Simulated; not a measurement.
Consider the redistribution: `FC[BH][SnH3]` + `BB(N)[SiH3]` → `B[B]([SiH3])[SnH3]` + `NBCF`.

Isolated molecules relaxed with PBE0-D4/def2-TZVP; ΔE leaves out vibrations. CCSD(T)/CBS adds triple-zeta CCSD(T) − MP2 to the extrapolated MP2 energy (def2 sets, frozen cores). Functionals use def2-TZVPP. B3LYP here is the variant with VWN-RPA as its local correlation; programs differ in this. def2 core potentials past Kr. For Sn outer-core shells are correlated without core-valence functions, which leaves a few kJ/mol of doubt a bond. Each species was taken in one conformer, which may not be the lowest.

| level | ΔE (kJ/mol) | difference from CCSD(T)/CBS |
| --- | --- | --- |
| PBE-D4 | -64.2 | -1.7 |
| r2SCAN-D4 | -65.8 | -3.3 |
| PBE0-D4 | -61.3 | 1.2 |
| B3LYP-D4 | -57.5 | 5.0 |
| ωB97X-V | -53.3 | 9.2 |
| ωB97M-V | -57.9 | 4.6 |
| B2PLYP | -57.3 | 5.2 |
| PBE | -62.6 | -0.1 |
| r2SCAN | -65.4 | -2.9 |
| PBE0 | -59.8 | 2.7 |
| B3LYP | -54.7 | 7.8 |
| HF/def2-TZVPP | -40.6 | 21.9 |
| MP2/def2-TZVPP | -62.2 | 0.3 |
| SCS-MP2/def2-TZVPP | -56.3 | 6.2 |
| CCSD/def2-TZVPP | -55.7 | 6.8 |
| CCSD(T)/def2-TZVPP | -59.4 | 3.1 |
| HF/def2-QZVPP | -40.8 | 21.7 |
| MP2/def2-QZVPP | -64.0 | -1.5 |
| SCS-MP2/def2-QZVPP | -57.9 | 4.6 |
| HF/CBS(def2) | -40.8 | 21.7 |
| MP2/CBS(def2) | -65.3 | -2.8 |
| CCSD/CBS(def2) | -58.8 | 3.7 |
| CCSD(T)/CBS | -62.5 | 0 |

Largest T1 diagnostic among the species: 0.016.

In def2-TZVPP, CCSD(T) changes the Hartree–Fock value by −18.7 kJ/mol (the triples alone add −3.7 kJ/mol) and MP2 changes it by −21.5 kJ/mol.

CCSD(T)/CBS has its own doubt, a few kJ/mol and more with outer-core shells, so smaller differences from it don't rank the levels.

Wall-clock times of runs on species here (9 to 12 atoms): PBE-D4/def2-TZVPP single point (4 runs), 2 to 3.6 s each; r2SCAN-D4/def2-TZVPP single point (4 runs), 2.8 to 6 s each; MP2/def2-QZVPP single point (4 runs), 17 to 40 s each; CCSD(T)/def2-TZVPP single point (4 runs), 70 s to 2.7 min each. They ran on 2 to 4 threads of Arm Neoverse V1 or Intel Xeon Platinum 8581C (where recorded). Some hosts were shared with other jobs. The program was a development build.
